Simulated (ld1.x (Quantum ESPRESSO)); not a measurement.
# PBE PAW dataset for iron, scalar-relativistic all-electron reference.

Input for ld1.x (Quantum ESPRESSO) 7.5:

```
&input
   title='Fe', zed=26., rel=1, dft='PBE', iswitch=3,
   config='[Ar] 3d6 4s2 4p0',
   nld=3, rlderiv=4.25, eminld=-3.0, emaxld=5.0, deld=0.02
 /
 &inputp
   pseudotype=3, lpaw=.true., tm=.true., lloc=-1, rcloc=3.40,
   nlcc=.true., rcore=1.85,
   which_augfun='BESSEL', rmatch_augfun=1.45,
   file_pseudopw='Fe.UPF', file_wfcaegen='ae.wfc', file_wfcncgen='nc.wfc', file_beta='beta', file_chi='chi', file_wfcusgen='us.wfc'
 /
6
4S  1  0   2.00   0.00  1.85  2.35  0.0
4S  1  0   0.00   1.20  1.85  2.35  0.0
4P  2  1   0.00   0.00  3.40  3.90  0.0
4P  2  1   0.00   0.30  3.40  3.90  0.0
3D  3  2   6.00   0.00  1.55  1.75  0.0
3D  3  2   0.00   2.85  1.55  1.75  0.0
 &test
   configts(1)='3d6 4s2 4p0'
 /
```

Command:

```bash
ld1.x < Fe.in > Fe.out
```

Resulting log (shortened: banner, matrices, multipoles, cross overlaps and the repeated all-electron block are left out):

```
Program LD1 v.7.5
     --------------------------- All-electron run ----------------------------

     Fe
     scalar relativistic calculation

     atomic number is 26.00
     dft =PBE   lsd =0 sic =0 latt =0  beta=0.20 tr2=1.0E-14
     Exchange-correlation= PBE
                           (   1   4   3   4   0   0   0)
     mesh =1191 r(mesh) = 101.18024 a.u. xmin = -7.00 dx = 0.01250
     1 Ry =  13.60569312 eV, c = 137.03599908

     n l     nl                  e(Ry)          e(Ha)          e(eV)
     1 0     1S 1( 2.00)      -514.4115      -257.2057     -6998.9247
     2 0     2S 1( 2.00)       -60.2488       -30.1244      -819.7264
     2 1     2P 1( 6.00)       -51.3354       -25.6677      -698.4539
     3 0     3S 1( 2.00)        -6.9102        -3.4551       -94.0175
     3 1     3P 1( 6.00)        -4.4131        -2.2065       -60.0427
     3 2     3D 1( 6.00)        -0.5516        -0.2758        -7.5048
     4 0     4S 1( 2.00)        -0.3889        -0.1945        -5.2918
     4 1     4P 1( 0.00)        -0.0974        -0.0487        -1.3253

     final scf error:  5.6E-15 reached in  30 iterations

     Etot =   -2544.902313 Ry,   -1272.451157 Ha,  -34625.159902 eV

     Ekin =    2575.339029 Ry,    1287.669514 Ha,   35039.272513 eV
     Encl =   -6085.383349 Ry,   -3042.691675 Ha,  -82795.858387 eV
     Eh   =    1076.231767 Ry,     538.115884 Ha,   14642.879154 eV
     Exc  =    -111.089760 Ry,     -55.544880 Ha,   -1511.453182 eV

     normalization and overlap integrals

     s(1S/1S) =  1.000000  <r> =   0.0585  <r2> =    0.0046  r(max) =   0.0385
     s(2S/2S) =  1.000000  <r> =   0.2669  <r2> =    0.0841  r(max) =   0.2213
     s(2P/2P) =  1.000000  <r> =   0.2355  <r2> =    0.0682  r(max) =   0.1790
     s(3S/3S) =  1.000000  <r> =   0.8106  <r2> =    0.7587  r(max) =   0.6990
     s(3P/3P) =  1.000000  <r> =   0.8577  <r2> =    0.8683  r(max) =   0.7167
     s(3D/3D) =  1.000000  <r> =   1.1409  <r2> =    1.7649  r(max) =   0.7078
     s(4S/4S) =  1.000000  <r> =   2.9886  <r2> =   10.4166  r(max) =   2.4095
     s(4P/4P) =  1.000000  <r> =   4.4716  <r2> =   24.1571  r(max) =   3.3348

     ------------------------ End of All-electron run ------------------------

     --------------------- Generating PAW atomic setup --------------------

      Generating local potential from pseudized AE potential:
      Matching radius rcloc =   3.4000

      Local pseudo, rcloc= 3.377 Estimated cut-off energy=     2.15 Ry

      Computing core charge for nlcc:

       r > 1.85 : true rho core
       r < 1.85 : rho core = a sin(br)/r    a=   0.59  b=   1.51

      Integrated core pseudo-charge :   0.87
      Wfc-us  4S rcutus= 2.380  Estimated cut-off energy=     7.81 Ry
      Wfc-us  4S rcutus= 2.380  Estimated cut-off energy=    11.06 Ry
      Wfc-us  4P rcutus= 3.923  Estimated cut-off energy=     4.97 Ry
      Wfc-us  4P rcutus= 3.923  Estimated cut-off energy=     6.46 Ry
      Wfc-us  3D rcutus= 1.763  Estimated cut-off energy=    37.60 Ry
      Wfc-us  3D rcutus= 1.763  Estimated cut-off energy=    33.04 Ry

     Required augmentation: BESSEL   radius:    1.450000
     Suggested rho cutoff for augmentation:  46.49 Ry

     Estimated PAW energy = -141.047692 Ryd

     ------------------- End of pseudopotential generation -------------------

     Computing logarithmic derivative in   4.25533
     Computing logarithmic derivative in   4.25533
     Computing the partial wave expansion
     R is outside the sphere for l=    0 j= 0.00
     R is outside the sphere for l=    0 j= 0.00
     R is outside the sphere for l=    1 j= 0.00
     R is outside the sphere for l=    1 j= 0.00
     R is outside the sphere for l=    2 j= 0.00
     R is outside the sphere for l=    2 j= 0.00

     ---------------------- Testing the pseudopotential ----------------------

     Fe
     scalar relativistic calculation

     atomic number is 26.00   valence charge is  8.00
     dft = SLA  PW   PBX  PBC   lsd =0 sic =0 latt =0  beta=0.20 tr2=1.0E-14
     mesh =1191 r(mesh) = 101.18024 xmin = -7.00 dx = 0.01250

     n l     nl             e AE (Ry)        e PS (Ry)    De AE-PS (Ry)
     3 2     3D   1( 6.00)       -0.55159       -0.55159        0.00000
     1 0     4S   1( 2.00)       -0.38894       -0.38894        0.00000
     2 1     4P   1( 0.00)       -0.09741       -0.09741        0.00000

     eps = 1.3E-16  iter =  4

     Etot =   -2544.902313 Ry,   -1272.451157 Ha,  -34625.159902 eV
     Etotps =  -141.047693 Ry,     -70.523846 Ha,   -1919.051621 eV

     Ekin =      89.326434 Ry,      44.663217 Ha,    1215.348051 eV
     Encl =    -159.597361 Ry,     -79.798680 Ha,   -2171.432712 eV
     Ehrt =      40.312993 Ry,      20.156496 Ha,     548.486210 eV
     Ecxc =    -111.089759 Ry,     -55.544879 Ha,   -1511.453169 eV
     (Ecc =      -0.493529 Ry,      -0.246765 Ha,      -6.714805 eV)

     ---------------------- End of pseudopotential test ----------------------
```

Generation and configuration tests took about 1.8 s on one core of a shared server CPU.
